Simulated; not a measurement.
Nudged elastic band run: CH4AlNO

input.yaml

```yaml
crystal:
  periodic: [false, false, false]
  atoms:
    - { symbol: "N", position_ang: [-0.977397, 1.648371, -0.394678] }
    - { symbol: Al, position_ang: [-0.100029, 0.159059, -0.074926] }
    - { symbol: C, position_ang: [0.899955, -1.329599, 0.534893] }
    - { symbol: O, position_ang: [0.315827, -1.326587, -0.837733] }
    - { symbol: H, position_ang: [-1.453592, 1.865183, -1.265584] }
    - { symbol: H, position_ang: [-1.080463, 2.414545, 0.262903] }
    - { symbol: H, position_ang: [0.486325, -2.120679, 1.18133] }
    - { symbol: H, position_ang: [2.001475, -1.367392, 0.537996] }
basis:
  gaussian: { orbitals: def2-SVP }
hamiltonian:
  xc: b3lyp
  dispersion: d4
neb:
  order_check: false
  images: 5
  f_tol: 0.03
  max_iterations: 60
  initial_path: idpp
  final_atoms:
    - { symbol: "N", position_ang: [-0.97680894, 1.64882562, -0.39501685] }
    - { symbol: Al, position_ang: [-0.10018394, 0.1599991, -0.07191567] }
    - { symbol: C, position_ang: [0.90029215, -1.32958486, 0.53527267] }
    - { symbol: O, position_ang: [0.3124923, -1.32645845, -0.83543631] }
    - { symbol: H, position_ang: [-1.07731126, 2.418123, 0.25921596] }
    - { symbol: H, position_ang: [-1.4566282, 1.8608787, -1.26510886] }
    - { symbol: H, position_ang: [0.48853198, -2.12141519, 1.18196652] }
    - { symbol: H, position_ang: [2.00171691, -1.36746692, 0.53522354] }
```

Launched with:

```bash
$ dft run input.yaml --threads 1 --pin off --max-ram 2048MiB --backend cpu --events-out ev --progress --plain --runs-dir out
```

Output, in part (warnings, iteration lines, the closing report on the highest movable image, with atoms numbered from 0):

```
NEB end point (image 0): max|allowed force component| = 6.826e-3 eV/Å (the criterion of neb.relax_end_points is 1.000e-2)
NEB end point (image 6): max|allowed force component| = 6.636e-3 eV/Å (the criterion of neb.relax_end_points is 1.000e-2)
NEB iter   1: max|band force component| = 2.972e-1 eV/Å  barrier→ = 0.2460 eV  barrier← = 0.2460 eV  CI = image 3  Δτ_max = 0.0276 Å  (189 SCF iters)
NEB iter   2: max|band force component| = 2.880e-1 eV/Å  barrier→ = 0.2361 eV  barrier← = 0.2361 eV  CI = image 3  Δτ_max = 0.1417 Å  (130 SCF iters)
NEB iter   3: max|band force component| = 2.952e-1 eV/Å  barrier→ = 0.2282 eV  barrier← = 0.2282 eV  CI = image 3  Δτ_max = 0.0659 Å  (137 SCF iters)
NEB iter   4: max|band force component| = 2.515e-1 eV/Å  barrier→ = 0.2242 eV  barrier← = 0.2242 eV  CI = image 3  Δτ_max = 0.0335 Å  (129 SCF iters)
NEB iter   5: max|band force component| = 9.895e-2 eV/Å  barrier→ = 0.2180 eV  barrier← = 0.2180 eV  CI = image 3  Δτ_max = 0.0131 Å  (131 SCF iters)
NEB iter   6: max|band force component| = 1.692e-2 eV/Å  barrier→ = 0.2179 eV  barrier← = 0.2179 eV  CI = image 3  Δτ_max = 0.0000 Å  (259 SCF iters)
Total energy: -11231.00513414 eV, -412.7318260309 hartree
Atom 0 at    -1.018774     1.612137    -0.458088 Å, force     0.003518    -0.011504     0.011085 eV/Å
Atom 1 at    -0.135922     0.123820    -0.104645 Å, force    -0.001328     0.007998     0.002027 eV/Å
Atom 2 at     1.018916    -1.237690     0.532805 Å, force    -0.015477    -0.006361    -0.002862 eV/Å
Atom 3 at    -0.045598    -1.540910    -0.496454 Å, force     0.006113     0.000568    -0.003207 eV/Å
Atom 4 at    -0.777871     2.277805    -1.185837 Å, force     0.000896    -0.000462    -0.002380 eV/Å
Atom 5 at    -1.851751     1.922964     0.032540 Å, force     0.000090     0.002646    -0.004828 eV/Å
Atom 6 at     0.866029    -1.795158     1.471118 Å, force     0.005893     0.006507     0.001611 eV/Å
Atom 7 at     2.037071    -1.420067     0.152762 Å, force     0.000294     0.000608    -0.001447 eV/Å
Dipole moment:    -0.175086     0.754801     0.059343 e Å
```

The forces met the threshold. A vibrational analysis at the climbing image gives one clearly imaginary mode, 310i cm⁻¹: a first-order saddle point.

Final band (atoms are numbered from 1 in the order of the input):

```
image  path coordinate (Å)  energy (eV)  dihedral H5–N1–Al2–O4 (°)
    0                 0.00        0.000                          0
    1                 0.52        0.051                        -26
    2                 1.04        0.160                        -56
    3                 1.56        0.218                        -90
    4                 2.07        0.160                       -123
    5                 2.59        0.051                       -154
    6                 3.11        0.000                       -180
```

Run time: 67 s on 1 thread of Intel(R) Xeon(R) Platinum 8488C (Sapphire Rapids) (shared host), peak memory 0.25 GiB.
